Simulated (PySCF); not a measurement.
**Lu(III) with different ligands**

Computed with PySCF 2.14.0, PBE0, def2-SVP on the ligands, density fitting, scalar-relativistic core potentials, no spin-orbit coupling, vacuum. The metal has def2-SVP with ECP28. Each complex is relaxed within the symmetry of a template of the same shape. Distances are means of the shortest metal–ligand contacts, charges and spins Mulliken's; removal energies are rigid, with the ligand's formal charge and no counterpoise, so too large; for an anion taken off a cation in vacuum most of it is the attraction of opposite charges, and multiply charged cations can part far more cheaply with an electron moved from ligand to metal.

| complex | point group | M–first ligand (Å) | charge on M (e) | dipole (D) | HOMO–LUMO gap (eV) | removal of one first-named ligand (eV) | strongest infrared band, degenerate modes summed (cm⁻¹) | unstable modes (below −25 cm⁻¹) |
| --- | --- | --- | --- | --- | --- | --- | --- | --- |
| Lu(CH3)3(NH3) | Cs | 2.325 | 0.94 | 6.35 | 5.16 | 9.10 | – | 4 |

**Question.** Order these by the energy to remove one first-named ligand, lowest first.
A. LuCl3(NH3)
B. Lu(OCH3)3(NH3)
C. LuH3(H2O)

**Answer.** A (9.10), C (9.47), B (9.54).

**Question.** What else do they give?

**Answer.** 
| complex | point group | M–first ligand (Å) | charge on M (e) | dipole (D) | HOMO–LUMO gap (eV) | removal of one first-named ligand (eV) | strongest infrared band, degenerate modes summed (cm⁻¹) | unstable modes (below −25 cm⁻¹) |
| --- | --- | --- | --- | --- | --- | --- | --- | --- |
| LuH3(H2O) | C1 | 1.958 | 0.55 | 5.17 | 5.65 | 9.47 | 1460 | 0 |
| Lu(OCH3)3(NH3) | Cs | 1.996 | 1.11 | 5.05 | 5.96 | 9.54 | – | not given |
| LuCl3(NH3) | C3v | 2.406 | 0.80 | 5.93 | 7.40 | 9.10 | 1232 | 0 |

Members with unstable modes aren't minima as they stand: saddle points kept by symmetry or, where the modes are soft, flat surfaces and noise. Moved off a saddle point of the template and relaxed again: LuH3(H2O). One start shape was tried for each, so a minimum needn't be the lowest isomer.

Timing: 15 timed runs behind this (inputs of 7 to 20 atoms) took 2 s to 11 min of wall time each (median 31 s), on 2 to 4 threads of various Arm Neoverse and Intel Xeon processors. The hosts were shared, so the times are rough.
